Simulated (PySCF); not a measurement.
## Frontier orbitals and the lowest excitations

Compound: C₄H₈GeO.
Cartesian coordinates in Å at the GFN2-xTB level; atoms count from 1:
```
atom  x, y, z in Å
C1    -2.109   -1.265   -0.332
C2    -1.742   -0.060    0.085
C3    -0.355    0.392    0.162
C4    -0.041    1.616    0.589
O5     0.563   -0.530   -0.232
Ge6    2.307   -0.384   -0.289
H7    -3.142   -1.563   -0.375
H8    -1.379   -1.992   -0.643
H9    -2.476    0.670    0.398
H10    0.987    1.941    0.643
H11   -0.801    2.312    0.891
H12    2.647   -1.738   -0.805
H13    2.844   -0.122    1.089
H14    2.697    0.722   -1.227
```

Method: TDDFT wB97X-D/def2-SVPD, vertical, gas phase, core orbitals frozen in the response (PySCF 2.14.0, density-fitted response routines). The wB97X-D/def2-SVPD calculation is non-relativistic and has no spin–orbit coupling, an omission that weighs most on germanium.

Frontier orbitals with the atoms that hold most of them (Löwdin shares over 4%, at most four atoms; ? is withheld):

```tsv
orbital	ε (eV)	atoms
HOMO-3	-11.81	Ge6 32%, H14 19%, H13 19%, C3 8%
HOMO-2	-11.00	O5 47%, Ge6 15%, C3 7%, H12 6%
HOMO-1	-10.04	?
HOMO	-8.28	C4 33%, C3 20%, C1 15%, O5 11%
LUMO	?	?
LUMO+1	1.74	Ge6 51%, H13 12%, H14 12%, H12 10%
LUMO+2	1.88	Ge6 49%, H12 10%, H13 8%, H14 8%
```

Problem. Which atoms hold the LUMO, and with what shares?

Solution. C1 (bonded to C and 2 H) 26%; C4 (bonded to C and 2 H) 20%; C2 (bonded to 2 C and H) 19%; C3 (bonded to 2 C and O) 15%.

Problem. Give the leading atoms of the HOMO-1.

Solution. O5 (bonded to C and Ge) 26%; C2 (bonded to 2 C and H) 26%; C1 (bonded to C and 2 H) 22%; C3 (bonded to 2 C and O) 7%. By element: carbon 55% or more, oxygen 26%.

Problem. What is the LUMO energy, and the HOMO–LUMO gap?

Solution. ε(LUMO) = 1.10 eV; the gap is 9.38 eV (0.3446 hartree).

Problem. How does S1 compare with the orbital gap of 9.38 eV?

Solution. S1 is at 5.69 eV (f = 0.438), 3.68 eV below the gap, made of HOMO→LUMO (96%). 

Problem. Give energy, strength and leading configuration of S1, S4 and S7, and follow the Löwdin shares of the leading atoms from the occupied to the empty orbital.

Solution. 
- S1 (5.69 eV, f 0.438), HOMO→LUMO (96%): C4 33% → 20%, C3 20% → 15%, C1 15% → 26%
- S4 (6.95 eV, f 0.186), HOMO-1→LUMO (95%): O5 26% → at most 15%, C2 26% → 19%, C1 22% → 26%, C4 at most 8% → 20%
- S7 (7.29 eV, f 0.0010), HOMO-2→LUMO (83%): O5 47% → at most 15%, Ge6 15% → at most 15%, C1 at most 7% → 26%, C4 at most 7% → 20%

One conformer stands for the species.

Run time: the TDDFT wB97X-D/def2-SVPD run behind this (14 atoms in its input) took 34 s (wall time) on one thread (processor not recorded).
